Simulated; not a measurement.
**A rate constant, worked out**

An elementary step of SiH₄O₃, closed shell (SiH₄O₃ ([OH][SiH]([OH])[OH]) → SiH₂O₃ ([O][Si]([OH])[OH]) + H₂; Si–H, O–H broken or loosened, H–H formed or tightened). The start structure is the reactant molecule, and the electronic barrier above it is 2.667 eV by CCSD(T) at an estimated basis limit (MP2 extrapolated from triple and quadruple zeta, plus CCSD(T) − MP2 in triple zeta). Basis: def2-TZVPP and def2-QZVPP; cores frozen in the correlated methods. Extrapolation: Hartree–Fock as exp(−7.88 √X), correlation as X^−2.97. Harmonic wavenumbers at PBE0-D4/def2-TZVP, in cm⁻¹:

Start: 179, 229, 247, 318, 367, 395, 768, 783, 821, 843, 860, 910, 974, 996, 2269, 3916, 3928, 3930.

Saddle: 1155i, 289, 302, 354, 411, 434, 457, 809, 831, 857, 876, 1002, 1117, 1241, 1910, 2144, 3905, 3907.

Problem. Work out the transition-state-theory rate constant at 900 K from these numbers alone (harmonic vibrations; rotation, path degeneracy and anharmonicity left out), and the Wigner tunnelling factor. Use 1 cm⁻¹ = 1.2398 × 10⁻⁴ eV and k_B = 8.617 × 10⁻⁵ eV/K.

Solution. Zero-point energies, half the sums: start 22733/2 cm⁻¹ = 1.4093 eV; saddle, real modes only, 20846/2 cm⁻¹ = 1.2923 eV.
Barrier with zero-point energy: 2.667 + 1.2923 − 1.4093 = 2.5500 eV.
k_BT = 0.07756 eV, so the barrier is 32.88 k_BT.
Vibrational partition functions from the zero-point level, ln q = −Σ ln(1 − exp(−hν/k_BT)): start 8.537, saddle 6.720.
k = (k_BT/h) exp(ln q‡ − ln q) exp(−E0/k_BT), with log₁₀(k_BT/h in s⁻¹) = 13.27: log₁₀ k = 13.27 + (-1.817 − 32.88)/2.3026 = -1.80, so k ≈ 2 × 10^(-2) s⁻¹.
Wigner factor: 1 + (hν‡/k_BT)²/24 = 1 + (1.85)²/24 = 1.14. A change of 1 kcal/mol (0.043 eV) in the barrier would change k by a factor of 1.7 at this temperature.

The T1 diagnostic stays at or below 0.015.

Labels in which every atom is bracketed show which atoms are joined, not bond orders.

For scale, one of the runs: CCSD(T)/def2-TZVPP, 191 basis functions, launched by `dft run in.yaml --threads 2 --pin off --events-out ev --progress --plain --max-ram 4352MiB`. Time: 48 s of wall clock on 2 CPU threads of an Intel Xeon Platinum 8259CL; the host was shared. Peak host memory: 2.2 GiB.
